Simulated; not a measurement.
TiBr2(NMe2)2 (C4H12Br2N2Ti). Total charge 0; singlet. Geometry PBE0-D4/def2-SVP.

```xyz
21

Ti   -0.7779    0.8981   -0.2677
Br   -0.1914    3.1989   -0.4870
Br   -3.1424    0.5285   -0.3781
N    -0.1819    0.3095    1.3729
C    -0.8131    0.9932    2.4783
C     0.7930   -0.6759    1.7494
H    -1.3670    0.2869    3.1245
H    -1.5395    1.7397    2.1145
H    -0.0694    1.5298    3.0961
H     1.2370   -1.1384    0.8577
H     1.6099   -0.2209    2.3414
H     0.3418   -1.4734    2.3704
N     0.1209   -0.1321   -1.4991
C     1.1753    0.2545   -2.4032
C    -0.3056   -1.5090   -1.6080
H     2.0841   -0.3528   -2.2333
H     1.4352    1.3127   -2.2629
H     0.8685    0.1105   -3.4559
H    -1.1018   -1.7304   -0.8794
H    -0.7101   -1.7264   -2.6137
H     0.5342   -2.2029   -1.4168
```

The 6-31G sets use Cartesian d functions.

(1) Estimate the orbital energies around the gap (eV) with HF/6-31G, PBE-D4/def2-SVP, PBE-D4/def2-TZVP, r2SCAN-D4/def2-TZVP, PBE0-D4/def2-SVP.

## Answers

(1) 
```json
{"orbital": "HOMO−13", "HF/6-31G": "-15.42", "PBE-D4/def2-SVP": "-9.87", "PBE-D4/def2-TZVP": "-9.97", "r2SCAN-D4/def2-TZVP": "-10.37", "PBE0-D4/def2-SVP": "-11.46"}
{"orbital": "HOMO−12", "HF/6-31G": "-15.33", "PBE-D4/def2-SVP": "-9.76", "PBE-D4/def2-TZVP": "-9.85", "r2SCAN-D4/def2-TZVP": "-10.25", "PBE0-D4/def2-SVP": "-11.35"}
{"orbital": "HOMO−11", "HF/6-31G": "-14.79", "PBE-D4/def2-SVP": "-9.42", "PBE-D4/def2-TZVP": "-9.51", "r2SCAN-D4/def2-TZVP": "-9.88", "PBE0-D4/def2-SVP": "-10.98"}
{"orbital": "HOMO−10", "HF/6-31G": "-14.74", "PBE-D4/def2-SVP": "-9.34", "PBE-D4/def2-TZVP": "-9.42", "r2SCAN-D4/def2-TZVP": "-9.79", "PBE0-D4/def2-SVP": "-10.90"}
{"orbital": "HOMO−9", "HF/6-31G": "-13.81", "PBE-D4/def2-SVP": "-8.35", "PBE-D4/def2-TZVP": "-8.45", "r2SCAN-D4/def2-TZVP": "-8.82", "PBE0-D4/def2-SVP": "-9.96"}
{"orbital": "HOMO−8", "HF/6-31G": "-13.33", "PBE-D4/def2-SVP": "-7.98", "PBE-D4/def2-TZVP": "-8.09", "r2SCAN-D4/def2-TZVP": "-8.42", "PBE0-D4/def2-SVP": "-9.54"}
{"orbital": "HOMO−7", "HF/6-31G": "-12.64", "PBE-D4/def2-SVP": "-7.85", "PBE-D4/def2-TZVP": "-7.99", "r2SCAN-D4/def2-TZVP": "-8.37", "PBE0-D4/def2-SVP": "-9.28"}
{"orbital": "HOMO−6", "HF/6-31G": "-12.20", "PBE-D4/def2-SVP": "-7.54", "PBE-D4/def2-TZVP": "-7.69", "r2SCAN-D4/def2-TZVP": "-8.06", "PBE0-D4/def2-SVP": "-8.95"}
{"orbital": "HOMO−5", "HF/6-31G": "-11.60", "PBE-D4/def2-SVP": "-6.99", "PBE-D4/def2-TZVP": "-7.20", "r2SCAN-D4/def2-TZVP": "-7.53", "PBE0-D4/def2-SVP": "-8.36"}
{"orbital": "HOMO−4", "HF/6-31G": "-11.48", "PBE-D4/def2-SVP": "-6.87", "PBE-D4/def2-TZVP": "-7.07", "r2SCAN-D4/def2-TZVP": "-7.39", "PBE0-D4/def2-SVP": "-8.25"}
{"orbital": "HOMO−3", "HF/6-31G": "-11.29", "PBE-D4/def2-SVP": "-6.67", "PBE-D4/def2-TZVP": "-6.87", "r2SCAN-D4/def2-TZVP": "-7.21", "PBE0-D4/def2-SVP": "-8.03"}
{"orbital": "HOMO−2", "HF/6-31G": "-10.93", "PBE-D4/def2-SVP": "-6.50", "PBE-D4/def2-TZVP": "-6.70", "r2SCAN-D4/def2-TZVP": "-7.03", "PBE0-D4/def2-SVP": "-7.82"}
{"orbital": "HOMO−1", "HF/6-31G": "-10.31", "PBE-D4/def2-SVP": "-5.86", "PBE-D4/def2-TZVP": "-6.00", "r2SCAN-D4/def2-TZVP": "-6.24", "PBE0-D4/def2-SVP": "-7.18"}
{"orbital": "HOMO", "HF/6-31G": "-9.95", "PBE-D4/def2-SVP": "-5.59", "PBE-D4/def2-TZVP": "-5.75", "r2SCAN-D4/def2-TZVP": "-6.00", "PBE0-D4/def2-SVP": "-6.89"}
{"orbital": "LUMO", "HF/6-31G": "1.85", "PBE-D4/def2-SVP": "-2.88", "PBE-D4/def2-TZVP": "-3.01", "r2SCAN-D4/def2-TZVP": "-2.96", "PBE0-D4/def2-SVP": "-2.03"}
{"orbital": "LUMO+1", "HF/6-31G": "1.96", "PBE-D4/def2-SVP": "-2.43", "PBE-D4/def2-TZVP": "-2.58", "r2SCAN-D4/def2-TZVP": "-2.54", "PBE0-D4/def2-SVP": "-1.69"}
{"orbital": "LUMO+2", "HF/6-31G": "2.26", "PBE-D4/def2-SVP": "-1.79", "PBE-D4/def2-TZVP": "-1.95", "r2SCAN-D4/def2-TZVP": "-1.93", "PBE0-D4/def2-SVP": "-1.12"}
{"orbital": "LUMO+3", "HF/6-31G": "2.41", "PBE-D4/def2-SVP": "-1.73", "PBE-D4/def2-TZVP": "-1.89", "r2SCAN-D4/def2-TZVP": "-1.84", "PBE0-D4/def2-SVP": "-1.00"}
{"orbital": "LUMO+4", "HF/6-31G": "2.58", "PBE-D4/def2-SVP": "-1.03", "PBE-D4/def2-TZVP": "-1.22", "r2SCAN-D4/def2-TZVP": "-1.13", "PBE0-D4/def2-SVP": "-0.33"}
{"orbital": "LUMO+5", "HF/6-31G": "2.84", "PBE-D4/def2-SVP": "-0.33", "PBE-D4/def2-TZVP": "-0.40", "r2SCAN-D4/def2-TZVP": "0.17", "PBE0-D4/def2-SVP": "0.31"}
```

Run times: 5 timed runs behind this (inputs of 21 atoms) needed 5.5 to 27 s of wall time each (median 12 s), on 4 threads of Arm Neoverse V1. Among them: PBE-D4/def2-SVP single point, 7.5 s; PBE0-D4/def2-SVP single point, 12 s; PBE-D4/def2-TZVP single point, 15 s; r2SCAN-D4/def2-TZVP single point, 27 s. Launch command: `dft run in.yaml --threads 4 --pin off --events-out ev --progress --plain --max-ram 6963MiB`. Each time covers all that its run computed. The hosts were shared with other jobs. The program was a development build.
